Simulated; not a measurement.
C3H8BN can be A, `BNCC=C`, or B, `CN1CBC1`.

Program: an electronic-structure code. Geometries: PBE0-D4/def2-TZVP. ΔE: electronic, gas phase. CCSD(T)/CBS adds triple-zeta CCSD(T) − MP2 to the extrapolated MP2 energy (def2 sets, frozen cores). DFT in def2-TZVPP. B3LYP here is the variant with VWN-RPA as its local correlation; programs differ in this. Each species was taken in one conformer, which may not be the lowest.

(1) Which is lower in electronic energy at CCSD(T)/CBS, and by how much? (Best estimate.)

(2) Give E(B) − E(A) in kcal/mol with CCSD(T)/def2-SVP, PBE0-D4, B3LYP, CCSD(T)/def2-TZVPP, CCSD/def2-TZVPP, BLYP-D4, MP2/def2-TZVPP. (Best estimate.)

(3) Does the order hold for the free energy at 298.15 K (harmonic terms from PBE0-D4)? (An estimate is asked.)

Largest T1 diagnostic: 0.012.

## Answers

(1) Computed: A, by 43.9 kcal/mol.

(2) The program gave: CCSD(T)/def2-SVP 45.0, PBE0-D4 38.9, B3LYP 45.7, CCSD(T)/def2-TZVPP 44.1, CCSD/def2-TZVPP 43.8, BLYP-D4 46.1, MP2/def2-TZVPP 42.8. None reverses the order clearly.

(3) Computed: Yes: G(B) − G(A) = +44.0 kcal/mol, for one conformer each.

At CCSD(T), def2-SVP lies +1.1 kcal/mol from the extrapolated value and def2-TZVPP +0.2 kcal/mol. In def2-TZVPP, CCSD(T) changes the Hartree–Fock value by −2.8 kcal/mol (the triples alone add +0.3 kcal/mol) and MP2 changes it by −4.1 kcal/mol.

Wall-clock times of runs on species here (13 atoms): BLYP-D4/def2-TZVPP single point (2 runs), 2.1 to 2.7 s each; CCSD(T)/def2-SVP single point (2 runs), 6 s each; PBE0-D4/def2-TZVP relaxation (2 runs), 20 to 24 s each; PBE0-D4/def2-TZVP vibrational analysis (2 runs), 2.7 to 2.8 min each. They ran on 4 threads of Arm Neoverse V1 (where recorded). Some hosts were shared, and the program was a development build.
